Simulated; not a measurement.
Input:

Input:
```yaml
crystal:
  periodic: [false, false, false]
  atoms:
    - {symbol: Ge, position_ang: [-0.00000000, -0.00000000, -0.67615959]}
    - {symbol: S, position_ang: [0.00000000, 0.00000000, 1.35231918]}
basis:
  gaussian:
    orbitals: def2-TZVP
magnetization: {spin_polarized: false}
correlation: {method: mp2, electrons: outside_noble_gas}
relax: {f_tol: 0.003, max_steps: 100}
```

Q: What final total energy does it print?

A: -2473.19543 Eh (MP2/def2-TZVP). The basis has 85 functions.
